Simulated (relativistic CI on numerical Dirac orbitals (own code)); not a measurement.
O to Lv: a trend down a group

Calculated at this level of theory: Dirac-Coulomb-Breit CI, separate exchange-only KLI orbitals for each configuration, QED by a radiative potential, unscaled Slater integrals (own radial code, finite nucleus).

Each species is treated in one configuration, given outside its closed core. Radial values are for the open shell of highest l, unscaled and averaged over j; ζ includes the Breit term. Labels give the leading LS character, summed over repeated terms.

```csv
Ion,Configuration,Its lowest level,LS weight (%),⟨r⟩ (bohr),⟨r²⟩ (bohr²),ζ (cm⁻¹),Next level,E (cm⁻¹)
O,2p4,3P_2,100,1.243,2.019,144.6,3P_1,155.29
S,3p4,3P_2,100,2.079,5.179,400.4,3P_1,400.78
Se,4p4,3P_2,99,2.317,6.326,1862,3P_1,1968.3
Te,5p4,3P_2,95,2.697,8.423,4089,3P_1,4684.8
Po,6p4,3P_2,82,2.835,9.3,13180,3P_0,9125.9
Lv,7p4,3P_2,72,3.025,10.78,38800,1S_0,9696.8
```

With one configuration, terms of near-neutral atoms and ions can be 10 to 25 % off, and close levels can change places.

ζ grows 268-fold down the group, which carries the coupling from LS towards jj.

Timing: 6 timed runs behind this needed 0.08 to 0.31 s of wall time each (median 0.14 s), on one thread (processor not recorded).
